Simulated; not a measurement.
Reaction (formal exchange of groups at the Si–S bond): `C=CS[SiH2]N` + `CCC=O` → `CC[SiH2]N` + `C=CSC=O`

Calculated with an electronic-structure code (gas phase, PBE0-D4/def2-TZVP geometries, no zero-point term in ΔE). CCSD(T)/CBS is the MP2 limit (def2-TZVPP, def2-QZVPP) plus CCSD(T) − MP2 in def2-TZVPP, frozen cores. Functionals use def2-TZVPP. B3LYP here is the variant with VWN-RPA as its local correlation; programs differ in this. Each species was taken in one conformer, which may not be the lowest.

Is it downhill or uphill in electronic energy at CCSD(T)/CBS, and by how much? (Best estimate.)

The calculation gave: Uphill: ΔE = +12.1 kcal/mol.

What do these levels give: B3LYP-D4, B2PLYP, r2SCAN, B3LYP, CCSD/def2-TZVPP, MP2/CBS(def2)? (Estimate.)

The calculation gave: B3LYP-D4 10.1, B2PLYP 10.5, r2SCAN 8.5, B3LYP 9.9, CCSD/def2-TZVPP 12.8, MP2/CBS(def2) 11.9 kcal/mol.

Largest T1 diagnostic among the species: 0.016.

From PBE to PBE0 (25 % exact exchange), in def2-TZVPP and without D4, ΔE moves by +2.3 kcal/mol. In def2-TZVPP, CCSD(T) changes the Hartree–Fock value by −4.0 kcal/mol (the triples alone add −1.1 kcal/mol) and MP2 changes it by −4.1 kcal/mol.

Wall-clock times of runs on species here (9 to 13 atoms): PBE0-D4/def2-TZVPP single point (4 runs), 1.1 to 4.4 s each; CCSD(T)/def2-TZVPP single point (4 runs), 33 s to 3 min each. They ran on 2 to 4 threads of Arm Neoverse V1 or Arm Neoverse V2. The hosts were shared with other jobs. The program was a development build.
